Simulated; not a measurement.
Program: an electronic-structure code. Geometries: PBE0-D4/def2-TZVP. ΔE: electronic, gas phase. CCSD(T)/CBS is the MP2 limit (def2-TZVPP, def2-QZVPP) plus CCSD(T) − MP2 in def2-TZVPP, frozen cores. DFT in def2-TZVPP. For Se outer-core shells are correlated without core-valence functions, which leaves a few kJ/mol of doubt a bond. Scalar relativity is left out up to krypton. Each species was taken in one conformer, which may not be the lowest.

`C[SiH](F)[SeH]` + `FC1C[SiH2]1` → `FC1([SeH])C[SiH2]1` + `C[SiH2]F`  (formal exchange of groups at the Se–Si bond)

`C[SiH](F)[SeH]`:

Cartesian coordinates in Å:
```
C 0.379 -0.797 0.771
Si -0.136 0.819 0.028
F 1.194 1.648 -0.301
Se -1.406 0.558 -1.832
H -0.498 -1.377 1.066
H 0.957 -1.387 0.056
H 1.000 -0.625 1.654
H -0.961 1.653 0.933
H -0.530 -0.490 -2.374
```

`FC1C[SiH2]1`:

Cartesian coordinates in Å:
```
F 1.935 -0.583 0.314
C 0.573 -0.710 0.205
C -0.254 0.407 0.823
Si -0.435 0.263 -1.023
H 0.261 -1.720 0.463
H 0.338 1.264 1.135
H -1.017 0.133 1.544
H -1.633 -0.357 -1.629
H 0.232 1.302 -1.832
```

`FC1([SeH])C[SiH2]1`:

Z-matrix (Å, degrees):
```
C
Se 1 1.922
C 1 1.528 2 113.3
F 1 1.372 2 113.6 3 132.2
Si 1 1.863 2 119.4 3 -74.2
H 2 1.470 1 95.9 3 147.6
H 3 1.088 1 112.4 2 139.2
H 3 1.085 1 118.6 2 3.9
H 5 1.477 1 118.3 2 -154.8
H 5 1.475 1 119.3 2 -4.0
```

`C[SiH2]F`:

```xyz
8

C     0.785    0.457   -0.380
Si   -0.667   -0.425    0.360
F    -2.018    0.112   -0.318
H     0.715    1.534   -0.214
H     1.713    0.102    0.077
H     0.847    0.278   -1.456
H    -0.600   -1.888    0.112
H    -0.774   -0.169    1.819
```

CCSD(T)/CBS gives +100.2 kJ/mol.

Question: Another level gave +99.8 kJ/mol. Which?
A. RPA@PBE/def2-TZVPP
B. r2SCAN0-D4/def2-TZVPP
C. B2PLYP/def2-TZVPP
D. BLYP-D4/def2-TZVPP

Answer: C. B2PLYP 99.8, r2SCAN0-D4 107.0, BLYP-D4 94.4, RPA@PBE/def2-TZVPP 90.2 kJ/mol.

Largest T1 diagnostic among the species: 0.012.

From BLYP to BHLYP (50 % exact exchange), in def2-TZVPP and without D4, ΔE moves by +7.6 kJ/mol. In def2-TZVPP, CCSD(T) changes the Hartree–Fock value by −12.1 kJ/mol (the triples alone add −2.6 kJ/mol) and MP2 changes it by −13.5 kJ/mol.

CCSD(T)/CBS has its own doubt, a few kJ/mol and more with outer-core shells, so smaller differences from it don't rank the levels.

Wall times of runs on species here (8 to 10 atoms): BLYP-D4/def2-TZVPP single point (4 runs), 1.6 to 2.7 s each on 2 to 4 threads; PBE0-D4/def2-TZVPP single point (4 runs), 2.1 to 4.2 s each on 2 to 4 threads; r2SCAN0-D4/def2-TZVPP single point (4 runs), 3.2 to 7 s each on 2 to 4 threads; PBE0-D4/def2-TZVP relaxation (4 runs), 10 to 37 s each on 2 to 4 threads; CCSD(T)/def2-TZVPP single point (4 runs), 1.9 s to 4.7 min each on 2 to 4 threads, plus one NVIDIA H100 GPU for one of the runs; PBE0-D4/def2-TZVP vibrational analysis (4 runs), 59 s to 3.4 min each on 2 to 4 threads. They ran on various AMD EPYC and Arm Neoverse processors (where recorded). Some hosts and some GPUs were shared, and the program was a development build.
